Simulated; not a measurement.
Molecular dynamics of B16N17

Input:

```yaml
crystal:
  lattice:
    - [10.04, 0.0, 0.0]
    - [-5.02, 8.694895, 0.0]
    - [0.0, 0.0, 11.0]
  atoms:
    - { symbol: B, position: [0.00077715, 0.00109237, 0.08958904] }
    - { symbol: "N", position: [0.16724135, 0.08432136, 0.08423666] }
    - { symbol: B, position: [0.00075108, 0.24957791, 0.09304223] }
    - { symbol: "N", position: [0.16722521, 0.3344718, 0.08668079] }
    - { symbol: B, position: [0.00059462, 0.50145819, 0.08966271] }
    - { symbol: "N", position: [0.16680749, 0.58418555, 0.08900508] }
    - { symbol: B, position: [-6.202e-05, 0.7510593, 0.08780627] }
    - { symbol: "N", position: [0.16672962, 0.83398787, 0.08722434] }
    - { symbol: B, position: [0.24855491, 0.00034697, 0.08475066] }
    - { symbol: "N", position: [0.41541563, 0.08418307, 0.08529495] }
    - { symbol: B, position: [0.25006117, 0.25077976, 0.08498599] }
    - { symbol: "N", position: [0.41684973, 0.33414995, 0.084596] }
    - { symbol: B, position: [0.25028153, 0.50072034, 0.08723708] }
    - { symbol: "N", position: [0.41653135, 0.58378167, 0.08669188] }
    - { symbol: B, position: [0.24953042, 0.75040072, 0.08966096] }
    - { symbol: "N", position: [0.41650906, 0.83425917, 0.09392461] }
    - { symbol: B, position: [0.49324035, -0.00144683, 0.09464205] }
    - { symbol: "N", position: [0.66343881, 0.08756819, 0.10831733] }
    - { symbol: B, position: [0.49964217, 0.2513662, 0.08520244] }
    - { symbol: "N", position: [0.66681415, 0.33558529, 0.08526789] }
    - { symbol: B, position: [0.50022724, 0.50094382, 0.08498923] }
    - { symbol: "N", position: [0.66668236, 0.58375637, 0.0842375] }
    - { symbol: B, position: [0.50142379, 0.75025023, 0.093048] }
    - { symbol: "N", position: [0.66579215, 0.83035044, 0.09651737] }
    - { symbol: B, position: [0.75404114, -0.00305097, 0.12393193] }
    - { symbol: "N", position: [0.92064734, 0.085214, 0.09649649] }
    - { symbol: B, position: [0.75244239, 0.25775335, 0.09468184] }
    - { symbol: "N", position: [0.91674076, 0.33448027, 0.09393982] }
    - { symbol: B, position: [0.75064936, 0.50243959, 0.08474371] }
    - { symbol: "N", position: [0.91701141, 0.58426462, 0.08722574] }
    - { symbol: B, position: [0.749906, 0.75021449, 0.08959562] }
    - { symbol: "N", position: [0.91710727, 0.83389243, 0.08978876] }
    - { symbol: "N", position: [0.7009152, 0.05002659, 0.23025804], spin: 0.46 }
magnetization:
  spin_polarized: true
basis:
  ecutwfc: 420.0
kpoints:
  mp_grid: { grid: [1, 1, 1] }
hamiltonian:
  xc: lda
scf:
  occupations: { method: fermi_dirac, width: 0.02 }
  lower_state_search: "off"
md:
  timestep: 1
  n_steps: 300
  ensemble: nve
  temperature: 600.0
  initial_velocities: maxwell_boltzmann
  seed: 198297
```

Launched with:

```bash
$ dft run input.yaml --threads 2 --pin off --max-ram 5120MiB --backend cpu --events-out ev --progress --plain --runs-dir out
```

It starts from a relaxed structure.

Output, in part (step lines):

```
md step     0: t =     0.00 fs  T =   600.0 K  F+E_penalty+E_count = -8789.34097706 eV  E_kin = 2.481792 eV  conserved = -8786.85918508 eV  (14 SCF iters)
md step     1: t =     1.00 fs  T =   581.5 K  F+E_penalty+E_count = -8789.26334119 eV  E_kin = 2.405087 eV  conserved = -8786.85825428 eV  (7 SCF iters)
md step     2: t =     2.00 fs  T =   529.7 K  F+E_penalty+E_count = -8789.04643246 eV  E_kin = 2.190819 eV  conserved = -8786.85561350 eV  (7 SCF iters)
md step     3: t =     3.00 fs  T =   454.5 K  F+E_penalty+E_count = -8788.73201806 eV  E_kin = 1.880163 eV  conserved = -8786.85185502 eV  (7 SCF iters)
md step     4: t =     4.00 fs  T =   370.3 K  F+E_penalty+E_count = -8788.37938414 eV  E_kin = 1.531537 eV  conserved = -8786.84784692 eV  (7 SCF iters)
md step     5: t =     5.00 fs  T =   291.8 K  F+E_penalty+E_count = -8788.05166200 eV  E_kin = 1.207145 eV  conserved = -8786.84451662 eV  (8 SCF iters)
md step     6: t =     6.00 fs  T =   231.8 K  F+E_penalty+E_count = -8787.80133210 eV  E_kin = 0.958744 eV  conserved = -8786.84258845 eV  (8 SCF iters)
md step     7: t =     7.00 fs  T =   197.4 K  F+E_penalty+E_count = -8787.65890909 eV  E_kin = 0.816531 eV  conserved = -8786.84237802 eV  (8 SCF iters)
[... lines left out ...]
```

The steps, from the saved trajectory:

```json
{"time (fs)": "0", "T (K)": "600", "potential energy less start (eV)": "0.000", "conserved less start (meV/atom)": "0.00"}
{"time (fs)": "10", "T (K)": "230", "potential energy less start (eV)": "1.541", "conserved less start (meV/atom)": "0.31"}
{"time (fs)": "20", "T (K)": "268", "potential energy less start (eV)": "1.388", "conserved less start (meV/atom)": "0.40"}
{"time (fs)": "30", "T (K)": "247", "potential energy less start (eV)": "1.472", "conserved less start (meV/atom)": "0.38"}
{"time (fs)": "40", "T (K)": "308", "potential energy less start (eV)": "1.216", "conserved less start (meV/atom)": "0.24"}
{"time (fs)": "50", "T (K)": "335", "potential energy less start (eV)": "1.104", "conserved less start (meV/atom)": "0.28"}
{"time (fs)": "60", "T (K)": "212", "potential energy less start (eV)": "1.619", "conserved less start (meV/atom)": "0.42"}
{"time (fs)": "70", "T (K)": "285", "potential energy less start (eV)": "1.315", "conserved less start (meV/atom)": "0.31"}
{"time (fs)": "80", "T (K)": "340", "potential energy less start (eV)": "1.081", "conserved less start (meV/atom)": "0.21"}
{"time (fs)": "90", "T (K)": "306", "potential energy less start (eV)": "1.224", "conserved less start (meV/atom)": "0.24"}
{"time (fs)": "100", "T (K)": "281", "potential energy less start (eV)": "1.330", "conserved less start (meV/atom)": "0.34"}
{"time (fs)": "110", "T (K)": "301", "potential energy less start (eV)": "1.246", "conserved less start (meV/atom)": "0.33"}
{"time (fs)": "120", "T (K)": "320", "potential energy less start (eV)": "1.166", "conserved less start (meV/atom)": "0.29"}
{"time (fs)": "130", "T (K)": "339", "potential energy less start (eV)": "1.088", "conserved less start (meV/atom)": "0.32"}
{"time (fs)": "140", "T (K)": "258", "potential energy less start (eV)": "1.428", "conserved less start (meV/atom)": "0.35"}
{"time (fs)": "150", "T (K)": "281", "potential energy less start (eV)": "1.328", "conserved less start (meV/atom)": "0.31"}
{"time (fs)": "160", "T (K)": "383", "potential energy less start (eV)": "0.904", "conserved less start (meV/atom)": "0.22"}
{"time (fs)": "170", "T (K)": "223", "potential energy less start (eV)": "1.571", "conserved less start (meV/atom)": "0.33"}
{"time (fs)": "180", "T (K)": "336", "potential energy less start (eV)": "1.100", "conserved less start (meV/atom)": "0.29"}
{"time (fs)": "190", "T (K)": "273", "potential energy less start (eV)": "1.363", "conserved less start (meV/atom)": "0.30"}
{"time (fs)": "200", "T (K)": "259", "potential energy less start (eV)": "1.420", "conserved less start (meV/atom)": "0.33"}
{"time (fs)": "210", "T (K)": "329", "potential energy less start (eV)": "1.133", "conserved less start (meV/atom)": "0.31"}
{"time (fs)": "220", "T (K)": "270", "potential energy less start (eV)": "1.375", "conserved less start (meV/atom)": "0.31"}
{"time (fs)": "230", "T (K)": "350", "potential energy less start (eV)": "1.044", "conserved less start (meV/atom)": "0.25"}
{"time (fs)": "240", "T (K)": "322", "potential energy less start (eV)": "1.161", "conserved less start (meV/atom)": "0.30"}
{"time (fs)": "250", "T (K)": "285", "potential energy less start (eV)": "1.313", "conserved less start (meV/atom)": "0.33"}
{"time (fs)": "260", "T (K)": "312", "potential energy less start (eV)": "1.202", "conserved less start (meV/atom)": "0.31"}
{"time (fs)": "270", "T (K)": "299", "potential energy less start (eV)": "1.255", "conserved less start (meV/atom)": "0.31"}
{"time (fs)": "280", "T (K)": "273", "potential energy less start (eV)": "1.364", "conserved less start (meV/atom)": "0.34"}
{"time (fs)": "290", "T (K)": "320", "potential energy less start (eV)": "1.167", "conserved less start (meV/atom)": "0.32"}
{"time (fs)": "300", "T (K)": "227", "potential energy less start (eV)": "1.555", "conserved less start (meV/atom)": "0.34"}
```

All steps were run. The conserved energy stayed within 0.51 meV per atom of its start (net change 0.34 meV per atom), so the integration is sound. Over the second half the temperature averaged 0.50 of the 600 K drawn at the start: a run that starts near a minimum puts about half its kinetic energy into the potential. A run of 0.3 ps of so small a system gives no equilibrium averages. Limits of this set-up: coarse k mesh, slab without dipole correction, a typed lattice constant that wasn't relaxed here.

Mean squared displacements from the first frame to the last, about the centre of mass: B 0.01 Å², N 0.01 Å².

Last frame:

```xyz
33
Lattice="10.0400 0.0000 0.0000 -5.0200 8.6949 0.0000 0.0000 0.0000 11.0000" Properties=species:S:1:pos:R:3
B -0.010 0.010 0.869
N 1.246 0.706 0.810
B -1.241 2.168 1.087
N -0.008 2.920 0.776
B -2.514 4.332 1.200
N -1.244 5.072 1.117
B -3.815 6.504 1.084
N -2.533 7.260 0.949
B 2.506 -0.016 0.828
N 3.770 0.743 0.832
B 1.236 2.154 0.812
N 2.538 2.905 0.846
B 0.013 4.342 1.060
N 1.255 5.088 0.904
B -1.251 6.514 1.021
N -0.032 7.272 1.129
B 4.928 -0.027 1.089
N 6.209 0.794 1.203
B 3.749 2.171 0.994
N 5.038 2.895 0.963
B 2.564 4.359 0.910
N 3.751 5.110 1.020
B 1.230 6.488 1.171
N 2.493 7.218 1.040
B 7.562 -0.008 1.266
N 8.802 0.697 0.867
B 6.278 2.250 1.079
N 7.542 2.896 1.126
B 4.986 4.370 0.986
N 6.249 5.022 1.132
B 3.784 6.540 0.973
N 5.010 7.248 0.922
N 6.886 0.588 2.426
```

Time of the run: 20 min on 2 threads of AMD EPYC 9R14 (Zen 4) (shared host), peak memory 0.93 GiB.
